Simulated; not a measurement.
Results of a calculation; reference values are marked as such.
Rn3+, 83 electrons, occupied as [Hg] 6p3. Code: a radial shooting solver on a logarithmic mesh with Libxc functionals. Model: non-relativistic Kohn-Sham, r2SCAN, spin-polarised, spherical densities, point nucleus; open shells are filled with parallel spins first (spin-orbit coupling, left out, can overturn this in heavy ions); meta-GGA in the generalised Kohn-Sham scheme; relativity is left out, which matters for an element this heavy.

Normalised radial functions P(r) = r R(r), r in bohr:

r         5p down
0.00192    0.0050
0.002581   0.0089
0.00347    0.0154
0.004703   0.0268
0.006323   0.0452
0.008502   0.0742
0.01143    0.1175
0.01549    0.1793
0.02083    0.2519
0.028      0.3192
0.03765    0.3421
0.05102    0.2599
0.0686     0.0354
0.09223   -0.2800
0.124     -0.4819
0.168     -0.2953
0.2259     0.2652
0.3038     0.6956
0.4084     0.4094
0.5491    -0.4832
0.7442    -1.1956
1         -1.1343
1.345     -0.6188
1.808     -0.1982
2.451     -0.0328
3.295     -0.0030
4.43      -0.0001
5.957     0.0000

5p down: eigenvalue -153.13 eV, 3 radial nodes at r = 0.0711, 0.199, 0.473 bohr, <r> = 0.909 bohr, 90 % of the charge inside 1.30 bohr.

The run behind this took 0.43 s (wall time) on one thread (processor not recorded).
